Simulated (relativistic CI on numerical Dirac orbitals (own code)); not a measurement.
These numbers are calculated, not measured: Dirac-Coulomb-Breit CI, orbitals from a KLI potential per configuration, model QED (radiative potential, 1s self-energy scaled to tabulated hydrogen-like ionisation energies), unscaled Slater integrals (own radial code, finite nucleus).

The strongest absorption lines from the ground level of an ion, among the configurations computed and to levels below about 10200 eV (vacuum wavelength in Å, gf): 1.6413 (0.074), 1.6825 (0.071), 2.2354 (0.2), 2.3393 (0.0015), 2.3960 (0.26), 4.5516 (0.00026), 10.858 (0.78), 58.581 (0.048).

Task: Which ion is it?
A. Ac75+
B. Ac79+
C. Ac77+
D. Bi71+

Result: C. Ac77+ has 12 electrons and the ground level 3s2 1S_0; the strongest line goes to 3s.3p 1P°_1. The pattern of lines fixes the number of electrons, and along that sequence the line energies rise steadily with the charge (about as its square where n changes within one kind of shell, about linearly where n is kept but much faster in heavy ions where fine structure, which grows about as Z⁴, sets the gap, and irregularly where shells cross), which fixes Z. Configurations outside the model, such as inner-shell arrays, can give stronger lines. At this charge energies of transitions that change n are usually good to better than 1 %, and those within a shell (Δn = 0) to a few per cent.

LS names give the leading component of a level, which can be under half, so a name can repeat, a term be missing and a line seem to break the LS rules.

Cost: the run behind this took 1.1 s of wall time on one thread (processor not recorded).
